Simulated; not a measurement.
Values are calculated unless marked as measured or tabulated.
Species: Th3+. Configuration: [Rn] 5f0.75 6d0.25 (fractional occupations, a model configuration). Code: a radial shooting solver on a logarithmic mesh with Libxc functionals. Model: non-relativistic Kohn-Sham, LDA (Slater exchange, Perdew-Wang correlation), spin-unpolarised, spherical densities, point nucleus; relativity is left out, which matters for an element this heavy.

X-ray form factor f0, the Fourier transform of the density (f0(0) = 87):

| sin(theta)/lambda (1/angstrom) | f0 (electrons) |
|---|---|
| 0.05 | 85.988 |
| 0.1 | 83.204 |
| 0.15 | 79.265 |
| 0.2 | 74.863 |
| 0.25 | 70.518 |
| 0.3 | 66.498 |
| 0.4 | 59.565 |
| 0.5 | 53.688 |
| 0.6 | 48.497 |
| 0.8 | 40.001 |
| 1 | 33.679 |
| 1.25 | 27.519 |
| 1.5 | 22.553 |
| 2 | 16.159 |

The run behind this took 0.19 s on one thread (processor not recorded).
